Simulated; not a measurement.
Lr II, 102 electrons, occupied as [Rn] 5f14 7s1 6f1 (not the ground configuration).

Calculated with a radial shooting solver on a logarithmic mesh with Libxc functionals: scalar-relativistic Kohn-Sham, PBEsol, spin-polarised, spherical densities, finite nucleus; open shells are filled with parallel spins first (spin-orbit coupling, left out, can overturn this in heavy ions); Fermi nuclear charge, rms radius 5.95 fm (estimated from 0.836 A^(1/3) + 0.57 fm).

Energy parts (hartree):
| part | energy |
|---|---|
| total | -37482.9012 |
| kinetic | 46586.6030 |
| electron-nucleus | -97165.9878 |
| Hartree | 13669.6978 |
| exchange-correlation | -573.2141 |

Orbitals (lengths in bohr, moments of r in powers of bohr; <r^-3> diverges for s and p1/2; r(max) is where P^2 peaks; r(90%) holds 90 % of the orbital's charge):
\begin{tabular}{lrrrrrr}
orbital & occ. & eigenvalue (hartree) & <r^-3> & r(90%) & <r^2> & r(max) \\ \hline
1s up & 1 & -5648.847 & - & 0.0215 & 0.0001869 & 0.006495 \\
1s down & 1 & -5648.846 & - & 0.0215 & 0.0001869 & 0.006495 \\
2s up & 1 & -1105.694 & - & 0.0754 & 0.002749 & 0.04016 \\
2s down & 1 & -1105.694 & - & 0.0754 & 0.002749 & 0.04016 \\
2p up & 3 & -876.0912 & 78080 & 0.0761 & 0.002641 & 0.03567 \\
2p down & 3 & -876.0910 & 78080 & 0.0761 & 0.002641 & 0.03567 \\
3s up & 1 & -289.1935 & - & 0.183 & 0.01769 & 0.1148 \\
3s down & 1 & -289.1934 & - & 0.183 & 0.01769 & 0.1148 \\
3p up & 3 & -227.0278 & 19820 & 0.196 & 0.02000 & 0.1206 \\
3p down & 3 & -227.0277 & 19820 & 0.196 & 0.02000 & 0.1206 \\
3d up & 5 & -182.2783 & 1955 & 0.186 & 0.01686 & 0.09921 \\
3d down & 5 & -182.2782 & 1955 & 0.186 & 0.01686 & 0.09921 \\
4s up & 1 & -78.63220 & - & 0.380 & 0.07979 & 0.2544 \\
4s down & 1 & -78.63195 & - & 0.380 & 0.07979 & 0.2544 \\
4p up & 3 & -58.42737 & 5526 & 0.420 & 0.09662 & 0.2778 \\
4p down & 3 & -58.42707 & 5526 & 0.420 & 0.09662 & 0.2778 \\
4d up & 5 & -41.37521 & 507.6 & 0.444 & 0.1043 & 0.2802 \\
4d down & 5 & -41.37488 & 507.6 & 0.444 & 0.1043 & 0.2802 \\
4f up & 7 & -24.46230 & 117.9 & 0.443 & 0.09724 & 0.2384 \\
4f down & 7 & -24.46203 & 117.9 & 0.443 & 0.09724 & 0.2384 \\
5s up & 1 & -18.75139 & - & 0.753 & 0.3202 & 0.5141 \\
5s down & 1 & -18.75115 & - & 0.753 & 0.3202 & 0.5141 \\
5p up & 3 & -12.20257 & 1466 & 0.866 & 0.4181 & 0.5788 \\
5p down & 3 & -12.20230 & 1466 & 0.866 & 0.4181 & 0.5788 \\
5d up & 5 & -6.27580 & 114.0 & 1.02 & 0.5597 & 0.6430 \\
5d down & 5 & -6.27529 & 114.0 & 1.02 & 0.5596 & 0.6429 \\
6s up & 1 & -3.07058 & - & 1.67 & 1.536 & 1.071 \\
6s down & 1 & -3.06842 & - & 1.66 & 1.533 & 1.071 \\
6p up & 3 & -1.56654 & 219.1 & 2.17 & 2.529 & 1.315 \\
6p down & 3 & -1.55898 & 221.5 & 2.15 & 2.499 & 1.313 \\
5f up & 7 & -0.90262 & 14.76 & 1.57 & 1.188 & 0.7629 \\
5f down & 7 & -0.90036 & 14.81 & 1.56 & 1.176 & 0.7627 \\
7s up & 1 & -0.55370 & - & 4.30 & 10.09 & 2.676 \\
7s down & 0 & -0.51213 & - & 4.26 & 9.896 & 2.657 \\
6f up & 1 & -0.09580 & 0.04295 & 11.7 & 73.08 & 7.505 \\
\end{tabular}

The highest occupied level is 6f up at -2.607 eV. The configuration is held as typed, so some empty levels lie below it. Spin moment in Bohr magnetons: 2. The spin density at the nucleus is 579.5 e/bohr^3 (1s 1.8, 2s 0.5, 3s 0.3, 4s -0.2, 5s 0.5, 6s -6.2, 7s 582.8).

The calculation behind this needed 0.46 s on one thread (processor not recorded).
